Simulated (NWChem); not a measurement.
Species: AlNH$_{6}$; SMILES of its parts N.[AlH3]

```xyz
8

Al     0.0000     0.0000    -0.8062
H      1.1220     1.1220    -1.0635
H      0.4107    -1.5326    -1.0635
H     -1.5326     0.4107    -1.0635
N      0.0000     0.0000     1.2679
H     -0.6716    -0.6716     1.6431
H     -0.2458     0.9174     1.6431
H      0.9174    -0.2458     1.6431
```
Atoms are numbered in this order, from 1.

All runs: NWChem. Pople sets run with spherical d functions. The geometry was optimised at PBE0/def2-SVP. Atomic charges in e: unrestrained fits to the electrostatic potential beside Mulliken populations; buried atoms are poorly determined by the fit.

For level B3LYP/def2-SVP:

| Item | Value |
|---|---|
| Mulliken Al1 | 0.39 |
| ESP N5 | -0.30 |
| Mulliken N5 | -0.19 |

### Question
What are these values for level Hartree-Fock/6-31G*?

### Answer
The Mulliken Al1 is 0.52. The ESP N5 is -0.46 and the Mulliken N5 is -1.08.
